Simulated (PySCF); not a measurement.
**From a computed spectrum to the compound**

A species of 5 atoms with charge 2 has these harmonic modes (PBE0, small Gaussian bases with core potentials, PySCF 2.14.0):

```csv
cm⁻¹,km/mol
74,1.2
107,1.6
217,38.0
552,28.0
660,58.7
688,0.2
1207,146.9
1252,47.9
2029,1275.7
```

Which species is it, and in which structure?

[Pb(CO3)]2+ (singlet):
```xyz
5

Pb   -0.2534    0.0000   -0.7883
O     1.8823    0.0000    3.2369
O     0.4386    0.0000    1.3776
C     0.8156    0.0000    2.5390
O     0.3618    0.0000    3.7305
```
Ideal gas at 298.15 K and 1 bar: S = 338.7 J/(mol K), Cp = 70.9 J/(mol K), H − H(0 K) = 16.5 kJ/mol (rigid rotor, harmonic modes, spin degeneracy alone). On relaxing from the template, bonds within or between ligands changed, so the formula names the start rather than the bonding at the end.
 The answer isn't unique; the calculation gave this one.

The PySCF run behind this (5 atoms in its input) took 26 s of wall time on 2 threads of Intel Xeon 6975P-C (Granite Rapids). The host was shared, so the time is rough.
